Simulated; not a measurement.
Results of a calculation; reference values are marked as such.
Polarisability of neutral promethium, [Xe] 4f5 6s2, at imaginary frequency. Level of theory: scalar-relativistic Kohn-Sham, LDA (Slater exchange, VWN5 correlation), spin-unpolarised, spherical densities, finite nucleus; Fermi nuclear charge, rms radius 4.962 fm (a radial shooting solver on a logarithmic mesh with Libxc functionals). Response by self-consistent Sternheimer equations with the Hartree and adiabatic LDA kernel, the relativistic mass of each level held fixed and spin-orbit coupling left out.

w (hartree)  alpha1(iw) (bohr^3)
0.00266                    177.8
0.0143                     175.1
0.0360                     161.4
0.0697                     129.4
0.118                      87.52
0.186                      52.78
0.280                      30.93
0.413                      18.64
0.605                      11.67
0.892                      7.361
1.35                       4.422
2.12                       2.400
3.59                       1.125
6.94                      0.4147
17.5                     0.09135

Static values: alpha1 = 177.9 bohr^3 (26.36 angstrom^3; uncoupled 426.4). C6 = 2868, triple-dipole C9 = 367100 atomic units. One-pole (London) frequency 4 C6 / (3 alpha1^2) = 0.121 hartree, against 0.086 for minus the highest occupied eigenvalue. Recommended static value: 200 bohr^3 (Schwerdtfeger and Nagle, 2023 table).

Beside tabulated values, note that spin-unpolarised runs miss the spin-polarisation part of the exchange energy of open shells.

Timing: the run behind this took 0.87 s of wall time on one thread (processor not recorded).
